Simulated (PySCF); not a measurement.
Species: trimethyl phosphate, C₃H₉O₄P.
SMILES with atom numbers: `[CH3:1][O:2][P:3](=[O:4])([O:5][CH3:6])[O:7][CH3:8]` (hydrogens: H9, H10, H11 on C1; H12, H13, H14 on C6; H15, H16, H17 on C8)

Method: PySCF 2.14.0, PBE0-D3(BJ)/def2-TZVP geometry optimisation, gas phase; density fitting, grid level 2; the optimiser is geomeTRIC in internal coordinates, started from a GFN2-xTB structure with every atom displaced at random (about 0.01 Å).

Step 1: E = -20726.7708 eV
```
atom  x, y, z in Å  |  force x, y, z in eV/Å
C1      2.3720   -1.1121    0.1003   -0.040  -0.171  -0.158
O2      1.0378   -1.0138   -0.3959    0.231  -0.144   0.095
P3      0.0123    0.0004    0.2311   -0.185  -0.051  -0.318
O4     -0.0021    0.1236    1.6863    0.055  -0.052   0.177
O5     -1.3326   -0.4856   -0.4376   -0.178   0.038   0.168
C6     -2.1483   -1.4549    0.2248    0.104   0.053  -0.137
O7      0.3238    1.3271   -0.5623    0.056   0.135   0.046
C8     -0.2330    2.5553   -0.0939    0.026  -0.005  -0.056
H9      3.0045   -0.3724   -0.3928    0.019   0.007  -0.019
H10     2.3996   -0.9615    1.1782   -0.035  -0.002   0.094
H11     2.7200   -2.1209   -0.1452   -0.020   0.213   0.060
H12    -1.7415   -2.4570    0.0617   -0.019   0.041   0.025
H13    -3.1333   -1.3834   -0.2365    0.017  -0.036   0.097
H14    -2.2034   -1.2455    1.2959   -0.019   0.000  -0.076
H15    -0.2548    2.5765    0.9960    0.024  -0.004   0.028
H16     0.4032    3.3561   -0.4692   -0.023  -0.021  -0.001
H17    -1.2449    2.6768   -0.4844   -0.014  -0.002  -0.024
```

Step 2: E = -20726.7821 eV
```
atom  x, y, z in Å  |  force x, y, z in eV/Å
C1      2.3637   -1.0966    0.1054   -0.003   0.027   0.027
O2      1.0363   -1.0268   -0.4072   -0.033  -0.105  -0.045
P3      0.0028   -0.0131    0.2143   -0.014   0.042  -0.064
O4      0.0060    0.0926    1.6730   -0.008  -0.007   0.075
O5     -1.3597   -0.4745   -0.4368    0.010   0.060   0.020
C6     -2.1551   -1.4574    0.2237    0.077  -0.021  -0.020
O7      0.3292    1.3198   -0.5665    0.015  -0.011   0.018
C8     -0.2165    2.5511   -0.0968   -0.022  -0.023  -0.024
H9      2.9875   -0.3433   -0.3796    0.004   0.006   0.003
H10     2.3655   -0.9424    1.1860    0.005  -0.006  -0.001
H11     2.7433   -2.0907   -0.1273   -0.010   0.023  -0.005
H12    -1.7522   -2.4543    0.0316   -0.004  -0.001   0.003
H13    -3.1574   -1.3843   -0.1937   -0.006   0.011  -0.001
H14    -2.1771   -1.2689    1.2976   -0.017  -0.001   0.013
H15    -0.2327    2.5717    0.9941    0.008   0.002   0.001
H16     0.4240    3.3460   -0.4747   -0.003   0.000  -0.006
H17    -1.2286    2.6799   -0.4865    0.000   0.005   0.006
```

Task: Estimate the geometry and energy of step 3. (The exact step hangs on the optimiser's Hessian estimate; all steps are aligned on step 2, rigid shifts and turns removed.)

Result: E = -20726.7845 eV, largest force 0.073 eV/Å
```
atom  x, y, z in Å  |  force x, y, z in eV/Å
C1      2.3514   -1.0962    0.1092    0.029   0.045   0.035
O2      1.0249   -1.0340   -0.4060   -0.043  -0.053  -0.024
P3      0.0013   -0.0110    0.2187   -0.002   0.042   0.019
O4      0.0104    0.0888    1.6791    0.000   0.017  -0.020
O5     -1.3665   -0.4588   -0.4273   -0.006   0.039  -0.002
C6     -2.1462   -1.4601    0.2218    0.008  -0.030  -0.004
O7      0.3337    1.3193   -0.5639    0.022  -0.030   0.021
C8     -0.2123    2.5528   -0.1021   -0.015  -0.008  -0.006
H9      2.9714   -0.3361   -0.3708   -0.001   0.004   0.009
H10     2.3500   -0.9477    1.1909    0.004  -0.006  -0.015
H11     2.7387   -2.0847   -0.1276    0.010  -0.027  -0.015
H12    -1.7426   -2.4508    0.0023    0.005  -0.004  -0.004
H13    -3.1550   -1.3819   -0.1786   -0.010   0.001  -0.008
H14    -2.1568   -1.2963    1.3000   -0.002   0.003   0.013
H15    -0.2222    2.5823    0.9887    0.001   0.006  -0.003
H16     0.4253    3.3452   -0.4899   -0.001   0.006  -0.005
H17    -1.2263    2.6781   -0.4880    0.000  -0.004   0.008
```

The energy changes by -0.0024 eV. The first-order estimate −F·Δx gives -0.0034 eV and the mean of the old and new forces, exact on a quadratic surface, -0.0024 eV. The step makes an angle of 76° with the force vector and moves no atom by more than 0.034 Å.

The cost below is that of the whole optimisation. Time: 10 min wall, 23 min CPU; peak memory 1.9 GiB. Hardware: Intel Xeon at 2.70 GHz, 2 threads, no GPU, on a shared host.
